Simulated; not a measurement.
Exchange energies: the exact (Fock) value of the Kohn-Sham orbitals and density-functional approximations, as 100 (|E| - |E exact|)/|E exact|, negative where the magnitude is too small. Species: Lr+ [Rn] 5f14 7s2; Mo+ [Kr] 4d5; Sb4+ [Kr] 4d10 5s1; C2+ [He] 2s2. Method: non-relativistic Kohn-Sham, exchange-only LDA, spin-polarised, spherical densities, point nucleus; computed with a radial shooting solver on a logarithmic mesh with Libxc functionals. Every spin shell is full or empty, so the densities are truly spherical. Functionals are evaluated on that one density, not self-consistently.

| functional | Lr+ | Mo+ | Sb4+ | C2+ |
|---|---|---|---|---|
| exact (hartree) | -519.408 | -119.537 | -162.541 | -4.27172 |
| LDA | -3.35 | -5.19 | -4.85 | -12.83 |
| PBE | -0.29 | -0.41 | -0.44 | -0.94 |
| revPBE | -0.22 | -0.25 | -0.30 | +0.28 |
| RPBE | -0.20 | -0.18 | -0.25 | +0.62 |
| PW91 | +0.07 | +0.02 | -0.03 | -0.61 |
| OPTX | +2.23 | +1.06 | +1.26 | -0.01 |
| WC | -0.52 | -0.90 | -0.88 | -3.01 |
| SOGGA | -1.59 | -2.40 | -2.28 | -5.40 |
| G96 | +0.51 | +0.36 | +0.34 | -0.14 |
| APBE | +0.23 | +0.38 | +0.29 | +0.63 |
| TPSS | -0.45 | -0.18 | -0.31 | +0.51 |
| SCAN | +0.01 | +0.23 | +0.16 | -0.31 |
| MS2 | -0.65 | -0.50 | -0.60 | +0.58 |
| TASK | -1.63 | -2.33 | -2.20 | -2.73 |

Timing: 4 timed runs behind this needed 0.06 to 0.24 s of wall time each, on one thread (processor not recorded).
